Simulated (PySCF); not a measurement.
Someone meant to run WB97X/cc-pVTZ in PySCF on germanium monoxide (GeO), singlet, at a GFN2-xTB geometry.

The PySCF input:
```python
from pyscf import gto, scf, dft

mol = gto.Mole()
mol.atom = '''
    Ge   -0.000000   -0.000000   -0.315157
    O     0.000000    0.000000    1.260628
'''
mol.basis = 'cc-pvtz'
mol.charge = 1
mol.spin = 0
mol.verbose = 3
mol.build()

mf = dft.RKS(mol)
mf.xc = 'wb97x'
mf.kernel()
```

It wrote (shortened):

```
Traceback (most recent call last):
  File "input.py", line 12, in <module>
  File "site-packages/pyscf/gto/mole.py", line 2604, in build
  File "site-packages/pyscf/gto/mole.py", line 2392, in nelec
RuntimeError: Electron number 39 and spin 0 are not consistent
Note mol.spin = 2S = Nalpha - Nbeta, not 2S+1
```

**Question.** Find the mistake and give the fix.

**Answer.** The charge was typed as 1. The run stops with an error: `RuntimeError: Electron number 39 and spin 0 are not consistent`. Mend: charge=0.
```diff
 mol.basis = 'cc-pvtz'
-mol.charge = 1
+mol.charge = 0
 mol.spin = 0
```
The mended run converges to -2152.31661 Eh.
